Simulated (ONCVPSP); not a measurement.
**Building the ONCV potential for Po (Wu-Cohen, scalar-relativistic).**

| Item | Value |
| --- | --- |
| Element | Po (Z = 84) |
| Generator | ONCVPSP 4.0.1 |
| Type | optimised norm-conserving Vanderbilt (ONCV) |
| Functional | Wu-Cohen |
| Relativity | scalar-relativistic |
| Frozen core | [Kr] 4d10 4f14 |
| Valence charge | 24 |
| Reference configuration | 5s2 5p6 5d10 6s2 6p4 |
| Partial waves | 5s+6s: rc 1.40 bohr, ncon 3, nbas 7, qcut 7.2 1/bohr, 2 projectors; 5p+6p: rc 1.65 bohr, ncon 4, nbas 8, qcut 9.3 1/bohr, 3 projectors, debl 2.7 Ha; 5d: rc 1.95 bohr, ncon 4, nbas 9, qcut 6.5 1/bohr, 2 projectors, debl 2.5 Ha |
| Local potential | polynomial inside 1.25 bohr (lpopt 5, dvloc0 0 Ha) |
| Core correction | Teter function, fcfact 5.5, rcfact 1.6 |

Does the generator finish with these settings?

Yes, a potential is produced and its reference levels are reproduced.

Estimate the cutoffs (Ha) at which the residual kinetic energy of the hardest occupied pseudo-wave falls to 1 and 0.1 mHa per electron.

23 Ha and 53 Ha.

Does the potential have ghost states?

No bound ghost flagged; GHOST(+) flagged for s at 213.6 eV.

Tests: 5s2 5p6 5d10 6s2 6p3; 5s2 5p6 5d10 6s2 6p2; 5s2 5p6 5d10 6s2 6p1; 5s2 5p6 5d10 6s1 6p5. Which has the largest error in its energy relative to the reference configuration, and how large is it?

5s2 5p6 5d10 6s2 6p1, with -28 meV (all-electron minus pseudo) on +51.92 eV.

The ONCVPSP run behind this needed 5.2 s of wall time on one thread (processor not recorded).
